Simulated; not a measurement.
Results of a calculation; reference values are marked as such.
Problem. Coulomb parameter of the 5d shell of the gold ion Au2+ in the model configuration [Xe] 4f14 5d8 6s1, as a second difference U = [E(n + 1) + E(n - 1) - 2 E(n)] / (1)^2 with all orbitals relaxed. "Bare": the charge of the atom changes with n. "Screened": the 6s shell takes up the change at fixed total charge, which measures U(5d,5d) + U(6s,6s) - 2 U(5d,6s). Code: a radial shooting solver on a logarithmic mesh with Libxc functionals. Model: Dirac Kohn-Sham, LDA (Slater exchange, Perdew-Wang correlation), spin-unpolarised, spherical densities, finite nucleus; open shells are shared between the two j in proportion to 2j + 1; Fermi nuclear charge, rms radius 5.4371 fm. Estimate both.

Solution. U(bare) = 12.959 eV, U(screened by 6s) = 1.358 eV.

Run times: 5 timed runs behind this needed 0.15 s of wall time each, on one thread of Arm Neoverse V2. The hosts were shared, so the times are rough.
